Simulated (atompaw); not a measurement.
# indium: variants of one PAW (atompaw) potential

Base potential:

indium, PAW, made with atompaw 4.2.0.5 (LDA (PW92), scalar-relativistic). Core [Ar] 3d10 4s2, reference 4p6 4d10 5s2 5p0.5 (charge +0.5). Waves: 5s (bound): rc 2.05 bohr; 5s channel at -0.1 Ry: rc 2.05 bohr; 4p (bound): rc 1.60 bohr; 5p (bound): rc 2.05 bohr; 4d (bound): rc 1.45 bohr; 4d channel at -1.3 Ry: rc 2.05 bohr. Local part: bessel scheme, radius 1.60 bohr. Core correction: smooth core density matched at 2.00 bohr. Augmentation charge: sinc compensation charge, radius 1.55 bohr; PAW radius 2.05 bohr; waves and projectors: custom rrkj vanderbiltortho.

All-electron outer shells of the reference configuration (LDA (PW92), scalar-relativistic, ld1.x):

```tsv
shell	level (eV)	outermost node (bohr)	outermost maximum (bohr)
3d	-436.54	–	0.26
4s	-123.01	0.41	0.77
4p	-81.59	0.42	0.82
4d	-22.25	0.40	0.94
5s	-11.72	1.02	2.13
5p	-5.54	1.14	2.71
```

Cutoffs, loose and tight: the cutoffs (Ry, on a coarse ladder) from which the occupation-weighted sum of valence levels, in a spherical-Bessel basis at the reference potential, stays within 10 and 1 mRy of its value at 400 Ry. They see the waves, projectors and local potential, not the compensation charge or the core. A dash means not determined.

```tsv
change	outcome	cutoff, loose	cutoff, tight	bound ghosts
base	generated	70 Ry	110 Ry	none
wave 5s channel at -0.1 Ry: rc 2.05 bohr becomes 5s channel at -0.1 Ry: rc 1.96 bohr	generated	70 Ry	110 Ry	none
local potential troulliermartins scheme with l = 3 at 0 Ry, radius 1.60 bohr	failed: atompaw: The overlap operator has at least one negative eigenvalue!	–	–	–
wave 5s channel at -0.1 Ry: rc 2.05 bohr becomes 5s channel at -0.44 Ry: rc 2.05 bohr	generated	70 Ry	110 Ry	none
core correction smooth core density matched at 1.70 bohr	generated	70 Ry	110 Ry	none
local potential bessel scheme, radius 1.02 bohr	failed: atompaw: The overlap operator has at least one negative eigenvalue!	–	–	–
augmentation besselshape compensation charge, radius 1.55 bohr; PAW radius 2.05 bohr; waves and projectors: custom rrkj vanderbiltortho	generated	70 Ry	110 Ry	none
wave 5s (bound): rc 2.05 bohr becomes 5s (bound): rc 2.00 bohr	failed: atompaw: The overlap operator has at least one negative eigenvalue!	–	–	–
augmentation sinc compensation charge, radius 1.55 bohr; PAW radius 2.05 bohr; waves and projectors: custom rrkj gramschmidtortho	generated	70 Ry	110 Ry	none
```

(1) What comes out with this change to the base: all radii scaled by about 1.07 (s 2.20, p 1.72, d 1.56 bohr); local potential bessel scheme, radius 1.72 bohr; augmentation sinc compensation charge, radius 1.66 bohr; PAW radius 2.20 bohr; waves and projectors: custom rrkj vanderbiltortho; core correction smooth core density matched at 2.16 bohr?

(2) What comes out with this change to the base: core [Ar] 3d10, valence charge 21; reference 4s2 4p6 4d10 5s1.75 5p1.25; waves now 4s (bound): rc 1.55 bohr; 5s (bound): rc 1.85 bohr; 4p (bound): rc 1.65 bohr; 5p (bound): rc 1.65 bohr; 4d (bound): rc 1.85 bohr; 4d channel at 0.05 Ry: rc 1.85 bohr; local potential bessel scheme, radius 1.45 bohr; core correction smooth core density matched at 1.15 bohr; augmentation sinc compensation charge, radius 1.55 bohr; PAW radius 1.85 bohr; waves and projectors: custom rrkj vanderbiltortho?

## Answers

(1) outcome: generated; cutoff, loose: 55 Ry; cutoff, tight: 100 Ry; bound ghosts: none.

(2) outcome: generated; cutoff, loose: 50 Ry; cutoff, tight: 80 Ry; bound ghosts: none.

Time and hardware: 11 timed runs behind this (3 unconverged or failed) lasted 1.5 to 3.8 s of wall time each (median 2 s), on one thread (processor not recorded).
